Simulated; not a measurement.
One change: `OC1COB1F` becomes `BB1OCC1O`.

PBE0-D4/def2-TZVP geometries, multiplicity 1. Each molecule was computed in one conformer, which needn't be the lowest.

```
                               property  `OC1COB1F`
    HOMO energy (B3LYP/def2-TZVPP) / eV       -7.96
      HOMO energy (PBE/def2-TZVPP) / eV       -6.56
  HOMO–LUMO gap (B3LYP/def2-TZVPP) / eV        7.61
     HOMO energy (PBE0/def2-TZVPP) / eV       -8.19
HOMO–LUMO gap (ωB97M-V/def2-TZVPP) / eV       12.31
    LUMO energy (B3LYP/def2-TZVPP) / eV       -0.34
```

(1) What does the change do to each property? (Best estimate.)

Answers

(1) The program gave:
```json
{"property": "HOMO energy (B3LYP/def2-TZVPP) / eV", "`BB1OCC1O`": "-7.30", "shift": "0.66"}
{"property": "HOMO energy (PBE/def2-TZVPP) / eV", "`BB1OCC1O`": "-6.13", "shift": "0.43"}
{"property": "HOMO–LUMO gap (B3LYP/def2-TZVPP) / eV", "`BB1OCC1O`": "5.12", "shift": "-2.49"}
{"property": "HOMO energy (PBE0/def2-TZVPP) / eV", "`BB1OCC1O`": "-7.48", "shift": "0.71"}
{"property": "HOMO–LUMO gap (ωB97M-V/def2-TZVPP) / eV", "`BB1OCC1O`": "9.72", "shift": "-2.59"}
{"property": "LUMO energy (B3LYP/def2-TZVPP) / eV", "`BB1OCC1O`": "-2.18", "shift": "-1.84"}
```

With PBE0 the HOMO rises by 0.71 eV and the LUMO falls by 1.92 eV, so the gap narrows by about 2.63 eV. PBE moves the HOMO by 0.43 eV and ωB97M-V by 0.83 eV.

B3LYP here is the variant with VWN-RPA as its local correlation; programs differ in this.

Positive LUMOs are unbound, so they and the gaps depend on the basis.

Wall times of runs on species here (10 to 12 atoms): PBE0-D4/def2-TZVPP single point (2 runs), 1.6 to 3 s each; wB97M-V/def2-TZVPP single point (2 runs), 5.5 to 12 s each; PBE0-D4/def2-TZVP relaxation (2 runs), 12 to 39 s each. They ran on 4 threads of Arm Neoverse V1 or Intel Xeon 6975P-C. The hosts were shared, so the times are rough. The program was a development build.
